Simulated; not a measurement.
Species: C$_{3}$H$_{9}$BO (charge 0, singlet). 
Geometry from a B3LYP-D3(BJ)/def2-TZVP optimisation:
```xyz
14

C      1.7105    -0.9616    -0.0297
O      0.9222     0.1514     0.3700
B     -0.3942     0.2818     0.0415
C     -1.1348    -0.8163    -0.8191
C     -1.1212     1.5735     0.5636
H      1.3128    -1.8943     0.3768
H      1.7565    -1.0442    -1.1180
H      2.7167    -0.8077     0.3567
H     -2.1815    -0.5736    -1.0038
H     -1.1018    -1.7949    -0.3275
H     -0.6486    -0.9554    -1.7909
H     -1.9841     1.3027     1.1819
H     -1.5321     2.1455    -0.2755
H     -0.4715     2.2292     1.1442
```

Basis-set convergence of Hartree-Fock and CCSD(T) correlation energies (hartree) with the program. Valence correlation only, unless marked. Spin-orbit coupling is left out. Non-relativistic.

```tsv
basis	functions	E(HF)	E(corr, CCSD(T))
cc-pVDZ	115	-218.46205	-0.78523
cc-pVTZ	276	-218.52979	-0.95508
cc-pVQZ	545	-218.54459	-1.00663
```

Extrapolating the two largest sets (X = 3 and 4) as X^-3: E(corr) = (64·(-1.00663) - 27·(-0.95508))/37 = -1.0442 Eh, an estimate of the basis-set limit. The largest set recovers 96.4 % of it, the smallest 75.2 %.
